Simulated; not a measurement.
Isoelectronic series with 19 electrons, each ion in its NIST ground configuration. All-electron calculation, scalar-relativistic Kohn-Sham, r2SCAN, spin-polarised, spherical densities, finite nucleus; open shells are filled with parallel spins first (spin-orbit coupling, left out, can overturn this in heavy ions); meta-GGA in the generalised Kohn-Sham scheme; Fermi nuclear charge, rms radius of each element as measured or else 0.836 A^(1/3) + 0.57 fm. Program: a radial shooting solver on a logarithmic mesh with Libxc functionals. Total energies (hartree) and orbital eigenvalues (hartree) (* marks an orbital that is empty in some or all of the ions):

| ion | configuration | E (hartree) | 4s up* | 3p down | 3p up | 3s down |
|---|---|---|---|---|---|---|
| K | [Ar] 4s1 | -602.27879 | -0.09535 | -0.71269 | -0.71455 | -1.34922 |
| Co8+ | [Ar] 3d1 | -1372.13285 | -3.86012 | -8.49533 | -8.58159 | -9.96780 |
| Br16+ | [Ar] 3d1 | -2476.85028 | -12.00142 | -23.92296 | -24.05099 | -26.40997 |
| Tc24+ | [Ar] 3d1 | -3926.16476 | -24.38431 | -46.71785 | -46.88583 | -50.50396 |
| Sb32+ | [Ar] 3d1 | -5734.40810 | -41.12808 | -76.99332 | -77.20138 | -82.55863 |
| Pr40+ | [Ar] 3d1 | -7920.6110 | -62.42546 | -114.9310 | -115.1799 | -123.0362 |
| Ho48+ | [Ar] 3d1 | -10509.5343 | -88.54238 | -160.7659 | -161.0567 | -172.5679 |
| Re56+ | [Ar] 3d1 | -13533.5224 | -119.8360 | -214.7858 | -215.1199 | -232.0046 |
| Bi64+ | [Ar] 3d1 | -17034.9625 | -156.7839 | -277.3348 | -277.7139 | -302.4958 |
| Pa72+ | [Ar] 3d1 | -21070.3458 | -200.0325 | -348.8189 | -349.2448 | -385.6172 |
| Es80+ | [Ar] 3d1 | -25717.1327 | -250.4752 | -429.7125 | -430.1875 | -483.5846 |
| Bh88+ | [Ar] 3d1 | -31084.5552 | -309.3779 | -520.5674 | -521.0943 | -599.5994 |

Timing: 12 timed runs behind this took 0.16 to 0.25 s of wall time each (median 0.16 s), on one thread (processor not recorded).
